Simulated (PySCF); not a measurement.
Vertical ionisation of several complexes

Computed with PySCF 2.14.0, PBE0, def2-SVP on the ligands and scalar-relativistic core potentials on the metal (def2; Stuttgart 1997 for actinides; CRENBL for Ra), no spin-orbit coupling, vacuum. One electron is taken off at the relaxed geometry; the lower of the one or two spin states computed is given. Charges are Mulliken's.

The compounds:

```tsv
compound	state	point group	M–first ligand (Å)
[Hf(CH3)2]2+	singlet	C2	2.067
[Bi(Cp)]2+	singlet	C5v	2.482
[Hg(H2O)4]2+	singlet	S4	2.253
[Ra(HCN)]2+	singlet	C∞v	2.769
[Ra(NH3)2]2+	singlet	Cs	2.868
[Ra(PH3)]2+	singlet	C3v	3.378
```

Question: Order them by vertical ionisation energy, lowest first.
A. [Hf(CH3)2]2+
B. [Ra(PH3)]2+
C. [Bi(Cp)]2+
D. [Ra(NH3)2]2+
E. [Ra(HCN)]2+
F. [Hg(H2O)4]2+

Answer: B (19.17 eV), D (19.85 eV), F (20.88 eV), C (20.96 eV), A (21.82 eV), E (22.48 eV).

Question: What are the other results?

Answer: 
```json
{"compound": "[Hf(CH3)2]2+", "ionisation energy (eV)": "21.82", "−ε(HOMO) (eV)": "19.47", "state after": "doublet", "change of charge on M (e)": "0.32", "spin on M after (e)": "0.41"}
{"compound": "[Bi(Cp)]2+", "ionisation energy (eV)": "20.96", "−ε(HOMO) (eV)": "18.92", "state after": "doublet", "change of charge on M (e)": "0.35", "spin on M after (e)": "0.24"}
{"compound": "[Hg(H2O)4]2+", "ionisation energy (eV)": "20.88", "−ε(HOMO) (eV)": "18.88", "state after": "doublet", "change of charge on M (e)": "0.13", "spin on M after (e)": "-0.01"}
{"compound": "[Ra(HCN)]2+", "ionisation energy (eV)": "22.48", "−ε(HOMO) (eV)": "19.40", "state after": "doublet", "change of charge on M (e)": "0.11", "spin on M after (e)": "0.00"}
{"compound": "[Ra(NH3)2]2+", "ionisation energy (eV)": "19.85", "−ε(HOMO) (eV)": "17.68", "state after": "doublet", "change of charge on M (e)": "0.17", "spin on M after (e)": "0.02"}
{"compound": "[Ra(PH3)]2+", "ionisation energy (eV)": "19.17", "−ε(HOMO) (eV)": "16.73", "state after": "doublet", "change of charge on M (e)": "0.17", "spin on M after (e)": "0.03"}
```

One start shape was tried for each compound. Distances are means of the shortest metal–ligand contacts. Open shells may have lower solutions than those found. Not shown here to be minima: [Ra(NH3)2]2+. Ligands: Cp cyclopentadienyl. Where the spin on M lies well between 0 and 1 the hole is shared, which such functionals overdo.

Time and hardware: 20 timed runs behind this (inputs of 4 to 13 atoms) took 0.7 s to 2.2 min of wall time each (median 7.2 s), on 2 threads of various AMD EPYC and Arm Neoverse processors. The hosts were shared, so the times are rough.
